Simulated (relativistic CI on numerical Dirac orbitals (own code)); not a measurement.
Ho11+: computed level list

Computed by Dirac-Coulomb-Breit CI, KLI orbitals optimised for each configuration, model QED, unscaled Slater integrals (own radial code, finite nucleus).

Configurations in the expansion (outside the closed core [Kr] 4d10): 4f⁸5s², 4f⁶5s²5p², 4f⁸5s5p, 4f¹⁰, 4f⁹5s, 4f⁷5s²6s, 4f⁹6s, 4f⁶5s²6s². The list is cut by size and lacks configurations that can hold low levels.

```tsv
No.	Configuration	Term	J	E (eV)	%	Next component (%)
41	4f⁶(7F)5p²(3P)	⁹G	3	7.0204	32	25 ⁷F
42	4f⁸5s²	⁵K	9	7.1702	92	4 ³L
43	4f⁸5s²	³P	2	7.1723	58	27 ⁵D
44	4f⁸5s²	³I	6	7.1806	32	16 ³H
45	4f⁶(7F)5p²(3P)	⁹F	4	7.3281	28	24 ⁹G
46	4f⁸5s²	³O	10	7.3946	34	32 ³M
47	4f⁸5s²	⁵K	8	7.4797	84	7 ³K
48	4f⁸5s²	⁵K	5	7.5377	38	32 ³I
49	4f⁸5s²	⁵K	7	7.5831	49	25 ³I
50	4f⁶(7F)5p²(3P)	⁹F	5	7.6624	31	19 ⁷F
51	4f⁸5s²	⁵G	6	7.6857	80	8 ⁵H
52	4f⁸5s²	³O	12	7.6921	91	8 ¹Q
53	4f⁸5s²	³F	4	7.7753	56	10 ¹G
54	4f⁸5s²	³O	11	7.7768	78	21 ³N
55	4f⁸5s²	⁵G	5	7.8663	55	15 ³G
56	4f⁸5s²	⁵K	6	7.8858	71	8 ³K
57	4f⁸5s²	³K	7	7.8895	35	35 ⁵K
58	4f⁸5s²	⁵D	3	8.0149	64	20 ⁵P
59	4f⁸5s²	³M	8	8.0354	46	25 ³K
60	4f⁸5s²	¹S	0	8.0469	42	31 ⁵D
61	4f⁶(7F)5p²(1S)	⁷F	6	8.0529	30	24 ⁹F
62	4f⁸5s²	⁵D	2	8.1232	47	29 ⁵P
63	4f⁸5s²	³M	9	8.1515	79	17 ³N
64	4f⁸5s²	³M	10	8.1953	50	44 ³O
65	4f⁸5s²	⁵D	1	8.2045	67	18 ⁵P
66	4f⁸5s²	⁵G	4	8.2364	62	13 ³H
67	4f⁸5s²	³H	5	8.2901	44	32 ⁵K
68	4f⁸5s²	³K	8	8.3079	59	34 ³M
69	4f⁸5s²	³F	3	8.3193	48	21 ³D
70	4f⁸5s²	³H	4	8.4272	57	11 ⁵G
71	4f⁸5s²	⁵D	4	8.5611	76	9 ³F
72	4f⁸5s²	³K	6	8.5894	47	19 ³H
73	4f⁸5s²	⁵G	3	8.5944	74	10 ³F
74	4f⁸5s²	⁵D	0	8.6739	76	14 ¹S
75	4f⁸5s²	⁵G	2	8.7585	70	18 ³F
76	4f⁸5s²	³F	2	8.9257	26	22 ⁵G
77	4f⁸5s²	³N	9	8.9296	48	37 ³M
78	4f⁸5s²	³H	6	8.9472	34	23 ³K
79	4f⁸5s²	³N	10	8.9542	65	18 ³M
80	4f⁸5s²	⁵H	7	8.9565	71	12 ³K
81	4f⁸5s²	³G	5	8.9590	62	11 ⁵H
82	4f⁸5s²	³F	2	8.9739	34	26 ⁵P
83	4f⁸5s²	³N	11	9.0749	78	22 ³O
84	4f⁸5s²	³K	7	9.1060	56	19 ⁵H
85	4f⁸5s²	⁵P	1	9.1299	75	12 ⁵D
86	4f⁸5s²	⁵P	3	9.1547	49	17 ³F
87	4f⁸5s²	³G	4	9.2047	38	27 ³H
88	4f⁸5s²	⁵H	6	9.2067	57	19 ³H
89	4f⁸5s²	³K	8	9.2871	72	11 ³M
90	4f⁸5s²	³P	1	9.2906	67	25 ⁵D
91	4f⁸5s²	³H	5	9.3694	42	15 ³G
92	4f⁸5s²	³G	3	9.4886	50	37 ⁵H
93	4f⁸5s²	³K	6	9.5810	54	20 ³I
94	4f⁸5s²	⁵H	5	9.6197	36	31 ³I
95	4f⁸5s²	³K	7	9.6206	63	26 ³I
96	4f⁸5s²	¹Q	12	9.6347	91	8 ³O
97	4f⁸5s²	³G	4	9.6747	47	22 ³H
98	4f⁸5s²	³D	2	9.6864	36	18 ⁵D
99	4f⁸5s²	³K	8	9.6899	68	24 ³L
100	4f⁶(5D)5p²(3P)	⁵D	0	9.7666	38	29 ⁷F
101	4f⁸5s²	³H	6	9.8005	28	23 ³I
102	4f⁸5s²	³G	5	9.8185	34	26 ³H
103	4f⁸5s²	³L	9	9.8899	31	29 ³N
104	4f⁸5s²	³D	1	9.9219	68	23 ³P
105	4f⁸5s²	³K	7	9.9223	61	24 ³I
106	4f⁸5s²	³M	10	9.9816	55	33 ¹N
107	4f⁸5s²	⁵H	4	10.0442	60	17 ³G
108	4f⁸5s²	¹H	5	10.2512	29	24 ³G
109	4f⁸5s²	³M	8	10.2652	65	14 ³L
110	4f⁸5s²	³D	3	10.2724	48	16 ⁵P
```

Energies count from the lowest computed level. Percentages are summed over parent terms; the parents shown are those of the largest component, closed shells are left out there.

The mean weight of the leading LS term, summed over parents, in these 70 levels is 55 %, and that of the leading jj configuration (from the same eigenvectors) 47 %.

At this charge transitions that keep the count of f electrons are usually good to a few per cent. Terms inside the open d or f shell come out 10 to 20 % too wide with unscaled integrals. Levels and lines within the n = 5 or 6 shells can be off by up to 10 % or somewhat more, and those that change n by about 2 %, since core polarisation is missing. Levels that differ in their count of f electrons can be misplaced by several ten thousand cm⁻¹, since the correlation energy of f electrons is missing or only estimated; rates across such gaps can be off by orders of magnitude.

LS names give the leading component of a level, which can be under half, so a name can repeat, a term be missing and a line seem to break the LS rules.

The run behind this needed 29 s of wall time on one thread (processor not recorded).
